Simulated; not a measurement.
The multiplicity was assumed; other spin states weren't computed. def2 core potentials replace the inner electrons of In.

Species: In2P2 cluster started as a rhombus (charge 0, multiplicity 1).

Calculation: PBE0-D3(BJ)/def2-SVP run with an electronic-structure code. No frequencies were computed at this level.

Input:
```yaml
crystal:
  periodic: [false, false, false]
  atoms:
    - { symbol: In, position_ang: [2.514611, -0.004747, 0.010043] }
    - { symbol: P, position_ang: [0.001957, 1.036079, 0.000443] }
    - { symbol: In, position_ang: [-2.5146, 0.004767, -0.010042] }
    - { symbol: P, position_ang: [-0.001968, -1.035998, -0.000443] }
basis:
  gaussian: { orbitals: def2-svp }
hamiltonian:
  xc: pbe0
  dispersion: d3bj
relax:
  max_steps: 150
  f_tol: 0.02
scf:
  lower_state_search: light
```

Output:

```
Functional definition: PBE0
1084 factors; integrals over basis functions are off by at most 2.4e-4 eV
mean field evaluation 1: about -28913.2858 eV, gradient 1.5e1 eV
mean field evaluation 2: about -28912.6028 eV, gradient 2.0e1 eV
mean field evaluation 4: about -28914.1251 eV, gradient 1.5e-1 eV
mean field evaluation 8: about -28914.1259 eV, gradient 8.1e-4 eV
mean field -28914.12593881 eV, -1062.5745295529 hartree, gradient 1.4e-5 eV, S^2 0.000000; 0 other end points of the search recorded, 0 dependent functions left out
reference -28914.12596780 eV, -1062.5745306183 hartree; 36, 36 occupied and 52, 52 virtual orbitals, 1084 factors
relax step   1: F+E_penalty+E_count = -28914.32147095 eV  Δ(F+E_penalty+E_count) = +0.000e0 eV  max|allowed force component| = 3.374e-1 eV/Å  Δτ_max = 0.0000 Å  (27 SCF iters, accepted)
these checks for a lower state are left out or cut short: starts, cluster_reference, orbital_swaps, neighbouring_geometries, increment
1084 factors; integrals over basis functions are off by at most 2.5e-4 eV
mean field evaluation 16: about -28914.1306 eV, gradient 4.8e0 eV
mean field -28914.14041214 eV, -1062.5750614380 hartree, gradient 4.3e-5 eV, S^2 0.000000; 0 other end points of the search recorded, 0 dependent functions left out
reference -28914.14044135 eV, -1062.5750625114 hartree; 36, 36 occupied and 52, 52 virtual orbitals, 1084 factors
relax step   2: F+E_penalty+E_count = -28914.33523863 eV  Δ(F+E_penalty+E_count) = -1.377e-2 eV  max|allowed force component| = 6.813e-2 eV/Å  Δτ_max = 0.0538 Å  (26 SCF iters, accepted)
these checks for a lower state are left out or cut short: starts, cluster_reference, orbital_swaps, neighbouring_geometries, increment
1084 factors; integrals over basis functions are off by at most 2.5e-4 eV
mean field -28914.14099289 eV, -1062.5750827799 hartree, gradient 3.9e-5 eV, S^2 0.000000; 0 other end points of the search recorded, 0 dependent functions left out
reference -28914.14102206 eV, -1062.5750838520 hartree; 36, 36 occupied and 52, 52 virtual orbitals, 1084 factors
relax step   3: F+E_penalty+E_count = -28914.33589914 eV  Δ(F+E_penalty+E_count) = -6.605e-4 eV  max|allowed force component| = 5.277e-3 eV/Å  Δτ_max = 0.0090 Å  (26 SCF iters, accepted)
1084 factors; integrals over basis functions are off by at most 2.5e-4 eV
mean field evaluation 32: about -28914.1389 eV, gradient 5.5e-1 eV
mean field -28914.14099289 eV, -1062.5750827799 hartree, gradient 3.9e-5 eV, S^2 0.000000; 1 other end points of the search recorded, 0 dependent functions left out
reference -28914.14102206 eV, -1062.5750838520 hartree; 36, 36 occupied and 52, 52 virtual orbitals, 1084 factors
Total energy: -28914.33592831 eV, -1062.5822465246 hartree
Atom 0 at     2.559450    -0.004822     0.010222 Å, force    -0.005274     0.000016    -0.000021 eV/Å
Atom 1 at     0.001957     1.035131     0.000443 Å, force    -0.000006    -0.001402    -0.000001 eV/Å
Atom 2 at    -2.559450     0.004865    -0.010221 Å, force     0.005277    -0.000002     0.000021 eV/Å
Atom 3 at    -0.001957    -1.035073    -0.000443 Å, force     0.000003     0.001388     0.000001 eV/Å
Dipole moment:    -0.000001    -0.000004    -0.000000 e Å
```

Cost: roughly 24 core-seconds.
